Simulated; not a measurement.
The numbers below are computed, except where a source is named.
Q: The mean radii <r> (bohr) of the occupied orbitals of an atom or ion are listed with their occupations. Level of theory: Dirac Kohn-Sham, LB94 model potential, spin-unpolarised, spherical densities, finite nucleus; Fermi nuclear charge, rms radius of each element as measured or else 0.836 A^(1/3) + 0.57 fm (a radial shooting solver on a logarithmic mesh with Libxc functionals).

orbital  occ.      <r>
1s1/2       2  0.01362
2s1/2       2  0.05515
2p1/2       2  0.04438
2p3/2       1  0.05406

Name the element and its charge. Open shells, if any, fill j = l - 1/2 first.

A: Z = 92, uranium, charge +85: U85+ in [He] 2s2 2p3. The 1s radius gives Z: for a bare nucleus <r> = (2 gamma + 1)/(2Z) with gamma = sqrt(1 - (Z/c)^2), 0.01349 bohr for Z = 92, and screening makes it slightly larger (0.01362 here). The occupations add up to 7, and the charge is Z minus that.

Run time: the run behind this took 0.09 s of wall time on one thread (processor not recorded).
